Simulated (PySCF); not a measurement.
Isomers of C10H14, mass 134.110 u with the commonest isotopes. Method used: PBE0/pcSseg-1 in PySCF (dipole) on a GFN2-xTB geometry, gas phase. One conformer each, none proved a minimum here; rigid rotors.

Question: Order these by rotational constant B, largest first.
A. `[CH:1]#[C:2][C@@H:3]1[CH2:4][CH2:5][C@@H:6]1[CH2:7][C:8](=[CH2:9])[CH3:10]` with C5–C6–C7–C8 70°, C6–C7–C8–C9 -104°, C2–C3–C4–C5 -132°, C3–C4–C5–C6 12°, C4–C5–C6–C7 104°, C2–C3–C6–C5 131°
B. `[CH2:1]=[CH:2]/[C:3]1=[CH:4]/[CH2:5][CH2:6]/[CH:7]=[CH:8]\[CH2:9][CH2:10]1` with C1–C2–C3–C4 176°, C3–C4–C5–C6 46°, C4–C5–C6–C7 34°, C5–C6–C7–C8 -88°, C7–C8–C9–C10 44°
C. `[CH:1]1=[CH:2][CH2:3][CH2:4][C:5]([CH:6]2[CH2:7][CH2:8][CH2:9]2)=[CH:10]1` with C4–C5–C6–C7 154°, C1–C2–C3–C4 -32°, C2–C3–C4–C5 46°, C3–C4–C5–C6 149°, C5–C6–C7–C8 -136°
D. `[CH3:1][C:2]#[C:3][C@@H:4]1[CH2:5][C@@H:6]2[CH2:7][C@@H:8]2[C@H:9]1[CH3:10]` with C3–C4–C5–C6 -98°, C4–C5–C6–C7 51°, C5–C6–C7–C8 -97°, C6–C7–C8–C9 97°

Answer: B (1119 MHz), D (903.1 MHz), A (846.4 MHz), C (806.0 MHz).

Question: Order these by rotational constant C, largest first.
A. `[CH:1]#[C:2][C@@H:3]1[CH2:4][CH2:5][C@@H:6]1[CH2:7][C:8](=[CH2:9])[CH3:10]` with C5–C6–C7–C8 70°, C6–C7–C8–C9 -104°, C2–C3–C4–C5 -132°, C3–C4–C5–C6 12°, C4–C5–C6–C7 104°, C2–C3–C6–C5 131°
B. `[CH2:1]=[CH:2]/[C:3]1=[CH:4]/[CH2:5][CH2:6]/[CH:7]=[CH:8]\[CH2:9][CH2:10]1` with C1–C2–C3–C4 176°, C3–C4–C5–C6 46°, C4–C5–C6–C7 34°, C5–C6–C7–C8 -88°, C7–C8–C9–C10 44°
C. `[CH3:1][C:2]#[C:3][C@@H:4]1[CH2:5][C@@H:6]2[CH2:7][C@@H:8]2[C@H:9]1[CH3:10]` with C3–C4–C5–C6 -98°, C4–C5–C6–C7 51°, C5–C6–C7–C8 -97°, C6–C7–C8–C9 97°
D. `[CH:1]1=[CH:2][CH2:3][CH2:4][C:5]([CH:6]2[CH2:7][CH2:8][CH2:9]2)=[CH:10]1` with C4–C5–C6–C7 154°, C1–C2–C3–C4 -32°, C2–C3–C4–C5 46°, C3–C4–C5–C6 149°, C5–C6–C7–C8 -136°

Answer: B (887.1 MHz), C (791.4 MHz), A (725.8 MHz), D (688.8 MHz).

Question: Order these by radius of gyration √(Σ m r²/M), largest first.
A. `[CH3:1][C:2]#[C:3][C@@H:4]1[CH2:5][C@@H:6]2[CH2:7][C@@H:8]2[C@H:9]1[CH3:10]` with C3–C4–C5–C6 -98°, C4–C5–C6–C7 51°, C5–C6–C7–C8 -97°, C6–C7–C8–C9 97°
B. `[CH:1]1=[CH:2][CH2:3][CH2:4][C:5]([CH:6]2[CH2:7][CH2:8][CH2:9]2)=[CH:10]1` with C4–C5–C6–C7 154°, C1–C2–C3–C4 -32°, C2–C3–C4–C5 46°, C3–C4–C5–C6 149°, C5–C6–C7–C8 -136°
C. `[CH2:1]=[CH:2]/[C:3]1=[CH:4]/[CH2:5][CH2:6]/[CH:7]=[CH:8]\[CH2:9][CH2:10]1` with C1–C2–C3–C4 176°, C3–C4–C5–C6 46°, C4–C5–C6–C7 34°, C5–C6–C7–C8 -88°, C7–C8–C9–C10 44°

Answer: B (2.374 Å), A (2.314 Å), C (2.163 Å).

```
                            SMILES  point group  Ia (u·Å²)  Ib (u·Å²)  Ic (u·Å²)      κ  μa (D)  μb (D)  μc (D)
CC#C[C@@H]1C[C@@H]2C[C@@H]2[C@H]1C           C1     237.62     559.62     638.59  -0.83    0.01    0.01    0.10
                C1=CCCC(C2CCC2)=C1           C1     150.43     627.00     733.76  -0.91    0.40    0.57    0.15
               C=C/C1=C/CC/C=C\CC1           C1     234.10     451.64     569.67  -0.64    0.57    0.11    0.27
        C#C[C@@H]1CC[C@@H]1CC(=C)C           C1     238.69     597.09     696.35  -0.83    0.29    0.44    0.58
```

Run times: 4 timed runs behind this (PBE0/pcSseg-1 NMR shielding; inputs of 24 atoms) took 53 to 90 s of wall time each, on one thread of various Arm Neoverse processors (where recorded). Some hosts were shared, so the times are rough.
